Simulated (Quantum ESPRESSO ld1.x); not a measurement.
Values are calculated unless marked as measured or tabulated.
Q: The uranium ion U3+, 89 electrons, occupied as [Rn] 5f3 (the NIST ground configuration). Level of theory: scalar-relativistic Kohn-Sham, BLYP, spin-unpolarised, spherical densities, point nucleus (ld1.x of Quantum ESPRESSO 7.5). Some entries of the table are withheld. Estimate them.

orbital,occ.,eigenvalue (eV),<r> (bohr),<1/r> (bohr^-1)
1s,2,-116143,(1),123.1
2s,2,-21734.2,0.05726,28.98
2p,6,-18047.5,0.05340,24.15
3s,2,-5504.06,0.1478,10.68
3p,6,-4481.27,0.1521,9.319
3d,10,-3597.22,0.1383,8.647
4s,2,-1419.12,0.3201,4.657
4p,6,-1085.24,0.3450,4.092
4d,10,-750.284,0.3580,3.697
4f,14,-395.200,0.3546,3.353
5s,2,-332.765,0.6667,2.099
5p,6,(2),0.7512,1.808
5d,10,-121.374,0.8834,1.497
6s,2,-70.3013,1.464,0.8992
6p,6,-45.3063,1.786,0.7216
5f,3,-25.5159,1.417,0.9359

A: 
(1) 1s <r> (bohr): 0.01363
(2) 5p eigenvalue (eV): -229.607

The run behind this needed 0.87 s on one thread of Intel Xeon at 2.6 GHz. The host was shared with other jobs.
